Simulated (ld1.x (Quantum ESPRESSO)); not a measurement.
# Building the RRKJ potential for einsteinium (Es) (PBEsol, fully relativistic).

* Element: Es
* Generator: ld1.x (Quantum ESPRESSO) 7.5
* Type: norm-conserving RRKJ (Kleinman–Bylander form)
* Functional: PBEsol
* Relativity: fully relativistic
* Frozen core: [Xe] 4f14 5d10 6s2
* Valence charge: 19
* Reference configuration: 5f11 6p6 6d0 7s2 7p0
* Partial waves: 7s (bound): rc 2.95 bohr; 6p (bound): rc 2.80 bohr; 6d (bound, empty): rc 3.90 bohr; 5f (bound): rc 1.05 bohr
* Local potential: the f channel
* Core correction: Bessel-smoothed model core inside 1.00 bohr

Open shells are filled in proportion to 2j + 1 (rel_dist='average').

All-electron outer shells of the reference configuration (PBEsol, scalar-relativistic, ld1.x):

```csv
shell,level (eV),outermost node (bohr),outermost maximum (bohr)
5d,-131.42,0.38,0.69
6s,-58.25,0.67,1.17
6p,-24.59,0.77,1.43
5f,-4.56,0.38,0.84
7s,-4.04,1.53,3.25
7p,-0.82,2.02,4.98
6d,-0.64,0.93,2.41
```

**Question.** Does this generation succeed?

**Answer.** No. ld1.x (Quantum ESPRESSO) 7.5 stopped with "compute_chi: n is too large": the Bessel-function wave could not be built (negative determinant in compute_phi), and the routine for χ then failed on it.

The calculation behind this lasted 0.28 s of wall time on one thread (processor not recorded).
